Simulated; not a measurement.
All-electron atom: Nb II in [Kr] 4d4 (the NIST ground configuration). Calculated with a radial shooting solver on a logarithmic mesh with Libxc functionals: scalar-relativistic Kohn-Sham, SCAN, spin-polarised, spherical densities, finite nucleus; open shells are filled with parallel spins first (spin-orbit coupling, left out, can overturn this in heavy ions); meta-GGA in the generalised Kohn-Sham scheme; Fermi nuclear charge, rms radius 4.324 fm.

Local quantities along the radius. ELF = 1/(1 + alpha^2) is the electron localisation function; alpha = (tau - tau_W)/tau_unif compares the Pauli kinetic energy density with that of the uniform gas (summed over spins). tau is taken from the large components.

```
   r/bohr * ELF (the largest magnitude, 1, reaches the edge; | marks zero)
 0.002213 |                                                      *
 0.002976 |                                                      *
 0.004001 |                                                      *
 0.005379 |                                                      *
 0.007232 |                                                      *
 0.009723 |                                                      *
  0.01307 |                                                      *
  0.01758 |                                                     *
  0.02363 |                                                   *
  0.03177 |                                          *
  0.04271 |                       *
  0.05743 |                *
  0.07721 |                           *
   0.1038 |                                        *
   0.1396 |                                       *
   0.1876 |                   *
   0.2523 |                  *
   0.3392 |                                      *
    0.456 |                                         *
   0.6131 |                      *
   0.8243 |           *
    1.108 |                                      *
     1.49 |                                        *
    2.003 |                         *
    2.693 |            *
    3.621 |    *
    4.868 |*
    6.546 *
      8.8 *
```

On this mesh the ELF has minima near r = 0.057, 0.22, 0.71 bohr, which separate the shells, and maxima near 0.12 (0.77), 0.39 (0.77), 1.3 (0.78).

Time and hardware: the calculation behind this needed 0.22 s (wall time) on one thread (processor not recorded).
